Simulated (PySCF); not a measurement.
Input of a run (PBE0-D3(BJ)/def2-SVP geometry optimisation, gas phase (PySCF 2.14.0)), started from GFN2-xTB:
```
{"job": {"xc": "PBE0", "basis": "def2-SVP", "d3": "d3bj", "grid": 1, "kind": "geom"}, "charge": 0, "multiplicity": 1}
C      1.900424    -1.287918    -0.126484
C      1.455682     0.162730     0.035676
C      2.652203     1.043560     0.390054
C      0.372504     0.308640     1.109187
C     -0.935452    -0.404459     0.761164
N     -1.412198    -0.091350    -0.576067
C     -2.431090    -1.025339    -1.004502
C     -1.889314     1.270802    -0.686539
H      1.082897    -1.901132    -0.493542
H      2.717735    -1.352500    -0.841471
H      2.244192    -1.692289     0.823883
H      1.035200     0.499994    -0.915872
H      2.349790     2.083908     0.491084
H      3.093829     0.722842     1.331898
H      3.414087     0.983458    -0.383726
H      0.738689    -0.099749     2.054455
H      0.177404     1.370916     1.269188
H     -1.693682    -0.153068     1.526923
H     -0.771668    -1.483342     0.806356
H     -2.030335    -2.037877    -0.975727
H     -2.714888    -0.795850    -2.030988
H     -3.336634    -0.989583    -0.376659
H     -2.210584     1.450687    -1.711732
H     -1.083025     1.962540    -0.455295
H     -2.736700     1.478523    -0.012129
```

Output (energies in Eh, forces in Eh/bohr):
```
step   0  E = -331.09848826  max force = 0.014029
step   1  E = -331.10099684  max force = 0.002321
step   2  E = -331.10106202  max force = 0.000664
step   3  E = -331.10106779  max force = 0.000237
optimisation converged
```

**Question.** Summarise the run.

**Answer.** The energy falls by 1.6 kcal/mol over 4 energy and gradient evaluations, the largest force component goes from 0.0140 to 2.4e-04 Eh/bohr, and the atoms move by 0.073 Å rms after alignment. Among the bonds, C1–H9, C1–H11, C3–H14 and C3–H15 change most and about equally (+0.014 to +0.015 Å). Bonds longer at the end by more than 0.005 Å: 17 of 24; shorter: 4. Among the angles that change most is H16–C4–H17, from 107.3° to 105.2°. The energy never rose by more than 1e-6 Eh on the way. The first step brought 97 % of the lowering.

**Question.** What are the final bond lengths?

**Answer.** C1–C2 1.524 Å, C2–C3 1.524 Å, C2–C4 1.530 Å, C4–C5 1.524 Å, C5–N6 1.447 Å, N6–C7 1.439 Å, N6–C8 1.440 Å, C1–H9 1.100 Å, C1–H10 1.101 Å, C1–H11 1.103 Å, C2–H12 1.104 Å, C3–H13 1.101 Å, C3–H14 1.103 Å, C3–H15 1.101 Å, C4–H16 1.105 Å, C4–H17 1.104 Å, C5–H18 1.116 Å, C5–H19 1.102 Å, C7–H20 1.101 Å, C7–H21 1.101 Å, C7–H22 1.115 Å, C8–H23 1.101 Å, C8–H24 1.100 Å, C8–H25 1.115 Å. Numbering counts from 1 in the input's order; the species is dimethylisoamylamine, `CC(C)CCN(C)C`.

The run used 197 basis functions and 27 SCF cycles in all.

Whether it is a minimum is left open (no frequencies). One conformer, not necessarily the lowest.

Shape of the structure used: `[CH3:1][CH:2]([CH3:3])[CH2:4][CH2:5][N:6]([CH3:7])[CH3:8]`: C1–C2–C4–C5 -59°, C2–C4–C5–N6 -51°, C4–C5–N6–C7 166°.

The PBE0-D3(BJ)/def2-SVP geometry optimisation behind this (25 atoms in its input) needed 2.2 min of wall time on one thread (processor not recorded).
